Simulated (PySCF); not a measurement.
Compound: Cu(THT)(SiH3), C4H11CuSSi (singlet state).
Structure used (PBE0-D3(BJ)/def2-SVP), in Å, numbered top down from 1:
```xyz
18
C4H11CuSSi angstrom
Cu    -1.3686    0.4286   -1.2245
S     -1.3489    0.4180    1.0686
C      0.2357    1.3418    1.2871
C      1.2788    0.3080    1.6980
C      0.9200   -1.0006    1.0050
C     -0.5580   -1.2285    1.2723
H      0.0798    2.1245    2.0420
H      0.4848    1.8216    0.3301
H      2.2899    0.6553    1.4356
H      1.2524    0.1661    2.7908
H      1.0871   -0.9141   -0.0822
H      1.5228   -1.8455    1.3723
H     -1.0335   -1.9303    0.5737
H     -0.7450   -1.5705    2.3014
Si    -1.1005    0.3330   -3.4771
H      0.2867    0.6903   -3.9566
H     -1.9977    1.2471   -4.2741
H     -1.3422   -1.0279   -4.0844
```

Computed at PBE0/pcSseg-1 (pcSseg-2 on Cu) (PySCF, non-relativistic), with Q(63Cu) = −0.22 b, Q(33S) = −0.0678 b: Cu1, 63Cu (I = 3/2): χzz = 49.74 MHz, η = 0.113; S2, 33S (I = 3/2): χzz = 38.36 MHz, η = 0.736.

Q: Where would the pure quadrupole (NQR) lines of 63Cu at Cu1 fall for the rigid, isolated species?

A: From ν = (|χ|/2)√(1 + η²/3): ν = 24.92 MHz (copper bonded to S and Si).

Q: Find the zero-field quadrupole resonance frequencies of 33S at S2.

A: From ν = (|χ|/2)√(1 + η²/3): ν = 20.84 MHz (sulfur bonded to 2 C and Cu).

In a crystal, neighbours and librations shift these lines. A larger basis could move these couplings by a tenth or more. Field gradients at transition-metal nuclei can change strongly with the functional.

Time and hardware: the PBE0/pcSseg-1 Cu:pcSseg-2 NMR shielding run behind this (18 atoms in its input) took 96 s of wall time on one thread of Intel Xeon Platinum 8259CL, with a peak memory of 1.5 GiB. The host was shared, so the time is rough.
